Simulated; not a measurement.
Input file:

```yaml
crystal:
  periodic: [false, false, false]
  atoms:
    - { symbol: Al, position_ang: [0.0, 0.0, 0.0] }
    - { symbol: F, position_ang: [0.0, 0.0, 2.04] }
    - { symbol: F, position_ang: [1.4635, 0.0, -0.845] }
    - { symbol: Cl, position_ang: [-1.9312, 0.0, -1.115] }
    - { symbol: S, position_ang: [-0.3279, -2.4072, 0.8072] }
    - { symbol: H, position_ang: [-0.8871, -3.1733, -0.2225] }
    - { symbol: H, position_ang: [-0.1621, -1.1898, 1.9334] }
basis:
  gaussian: { orbitals: def2-SVP }
hamiltonian:
  xc: { name: BHLYP }
relax:
  f_tol: 0.15
  max_steps: 25
  restrain:
    - { distance: [0, 4], at: 3.46, k: 30.0 }
    - { distance: [6, 1], at: 2.12, k: 30.0 }
    - { distance: [0, 1], at: 1.69, k: 30.0 }
    - { distance: [6, 4], at: 1.4, k: 30.0 }
```

Run as:

```bash
$ dft run input.yaml --threads 2 --pin off --max-ram 3072MiB --backend cpu --events-out ev --progress --plain --runs-dir out
```

Hardware: 2 threads of Arm Neoverse V1 (shared host).

Task: Roughly how long does this run take, and how much memory?

Result: 37 s, with a peak of 0.19 GiB, for 16 ionic steps.
